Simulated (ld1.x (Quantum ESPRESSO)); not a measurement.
magnesium (Mg) TM: all-electron and pseudo phase curves

```
Element                 : Mg (Z = 12)
Generator               : ld1.x (Quantum ESPRESSO) 7.5
Type                    : norm-conserving Troullier–Martins (Kleinman–Bylander form)
Functional              : PBE
Relativity              : scalar-relativistic
Frozen core             : [He]
Valence charge          : 10
Reference configuration : 2s2 2p6 3s2 3p0
Partial waves           : 2p (bound): rc 0.70 bohr; 2s (bound): rc 0.60 bohr
Local potential         : the s channel
Core correction         : a·sin(br)/r model core inside 0.40 bohr
```

Occupied shells without a wave of their own: 3s. They enter only through the test configuration that unscreens the potential, and ld1.x also counts them in the model core charge.

The phase is arctan(r·u′/u) with u = r·R(r), unwrapped; energies in Ry, scanned from -8 to 5 Ry. A pole is an energy at which the radial function vanishes at the test radius. The pseudo phase is shifted by a multiple of π to meet the all-electron one at the reference energy, and phase errors are pseudo minus all-electron; the curves can meet again beyond the range given. Levels narrower than the energy grid can be missing from the lists of poles.

```csv
channel,radius (bohr),reference energy (Ry),"poles, all-electron","poles, pseudo",unbroken range about the reference energy with phases within 0.05 rad,phase error 1 Ry above the reference energy (rad)
s,0.80,-5.87,3.70,3.58,the whole range,-0.000
p,0.80,-3.43,3.33,3.39,the whole range,+0.000
```

ld1.x takes every shell without a wave as core, so the model core holds the 3s electrons as well and exchange and correlation see them twice. This cancels in the reference configuration, but the file is broken for other ones, and its errors say nothing about a proper core correction.

Phases in the p channel:

```tsv
E (Ry)	all-electron	pseudo
-8.00	0.769	0.770
-7.52	0.696	0.697
-7.04	0.605	0.606
-6.56	0.494	0.495
-6.08	0.358	0.359
-5.60	0.193	0.194
-5.12	0.001	0.001
-4.64	-0.209	-0.209
-4.16	-0.421	-0.421
-3.68	-0.618	-0.618
-3.20	-0.788	-0.788
-2.72	-0.930	-0.930
-2.24	-1.046	-1.046
-1.76	-1.141	-1.140
-1.28	-1.218	-1.217
-0.80	-1.282	-1.281
-0.32	-1.336	-1.335
0.16	-1.382	-1.381
0.64	-1.421	-1.420
1.12	-1.455	-1.454
1.60	-1.485	-1.484
2.08	-1.512	-1.510
2.56	-1.536	-1.534
3.04	-1.558	-1.556
3.52	-1.579	-1.576
4.00	-1.597	-1.595
4.48	-1.615	-1.612
4.96	-1.631	-1.628
```

The run behind this took 0.86 s of wall time on one thread (processor not recorded).
